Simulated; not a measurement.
Values are calculated unless marked as measured or tabulated.
Exchange energies: the exact (Fock) value of the Kohn-Sham orbitals and density-functional approximations, as 100 (|E| - |E exact|)/|E exact|, negative where the magnitude is too small. Species: Ba2+ [Xe]; Th4+ [Rn]. Level of theory: non-relativistic Kohn-Sham, r2SCAN, spin-polarised, spherical densities, point nucleus; meta-GGA in the generalised Kohn-Sham scheme (a radial shooting solver on a logarithmic mesh with Libxc functionals). Every spin shell is full or empty, so the densities are truly spherical. Functionals are evaluated on that one density, not self-consistently.

| functional | Ba2+ | Th4+ |
|---|---|---|
| exact (hartree) | -188.876 | -414.765 |
| LDA | -4.68 | -3.67 |
| B88 | 0.00 | +0.01 |
| PBE | -0.45 | -0.39 |
| revPBE | -0.32 | -0.31 |
| PW91 | -0.03 | -0.01 |
| AM05 | -4.38 | -3.49 |
| Tao-Mo | -0.84 | -0.88 |
| TASK | -2.20 | -1.78 |

Run times: of two timed runs behind this, the shorter took 0.14 s of wall time and the longer 0.19 s, on one thread (processor not recorded).
